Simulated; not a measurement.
Species: Bk85+. Configuration: [Ne] 3s2 (the NIST ground configuration).

Method: non-relativistic Kohn-Sham, TPSS, spin-polarised, spherical densities, point nucleus; meta-GGA in the generalised Kohn-Sham scheme; relativity is left out, which matters for an element this heavy; computed with a radial shooting solver on a logarithmic mesh with Libxc functionals.

Energy parts (eV):
total: -513215.34
kinetic: 513201.34
electron-nucleus: -1053127.98
Hartree: 31468.23
exchange-correlation: -4756.94

Orbitals (lengths in bohr, moments of r in powers of bohr):
orbital	occ.	eigenvalue (eV)	<r^2>	<r>
1s	2	-120657.3	0.0003238	0.01557
2s	2	-27665.63	0.004809	0.06416
2p	6	-27172.46	0.003517	0.05403
3s	2	-11793.19	0.02502	0.1485

The highest occupied level is 3s at -11793.2 eV. Summed over all electrons, <r^2> = 0.08142 bohr^2, which gives a Langevin (diamagnetic) susceptibility term of -0.0645 x 10^-6 cm^3/mol. The electron density at the nucleus is 6.603e+05 e/bohr^3.

Timing: the calculation behind this took 0.08 s on one thread (processor not recorded).
